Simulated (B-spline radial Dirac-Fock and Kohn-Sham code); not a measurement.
# Elastic scattering of 87.4 eV electrons by the Md atom

These are calculated numbers from a B-spline atomic structure program; the model is relativistic (Dirac) partial waves in the static field of the Dirac-Fock atom with Furness-McCarthy exchange, without polarisation or absorption potentials. Below a few hundred eV the neglected polarisation potential matters, most of all at small angles.

| θ (°) | dσ/dΩ (a₀²/sr) | Sherman function |
| --- | --- | --- |
| 0 | 162 | 0.000 |
| 10 | 88.4 | 0.014 |
| 20 | 19.5 | 0.046 |
| 30 | 2.04 | 0.089 |
| 40 | 0.351 | -0.669 |
| 50 | 0.600 | -0.485 |
| 60 | 0.288 | -0.471 |
| 70 | 0.0785 | 0.615 |
| 80 | 0.152 | 0.847 |
| 90 | 0.102 | 0.692 |
| 100 | 0.0638 | -0.985 |
| 110 | 0.511 | -0.321 |
| 120 | 1.17 | -0.142 |
| 130 | 1.14 | -0.078 |
| 140 | 0.344 | -0.032 |
| 150 | 0.0952 | 0.143 |
| 160 | 1.59 | -0.002 |
| 170 | 4.06 | -0.003 |
| 180 | 5.29 | 0.000 |

The total elastic cross section is 33.9 a₀², the first transport cross section 8.94 a₀² and the second, weighted with (3/2) sin²θ, 7.07 a₀². The mean deflection is ⟨1 − cos θ⟩ = 0.264, and 13 % of the collisions scatter beyond 90°.

On this grid of angles the cross section has minima near 40°, 70°, 100°, 150°, from interference among the few low partial waves with large phase shifts.
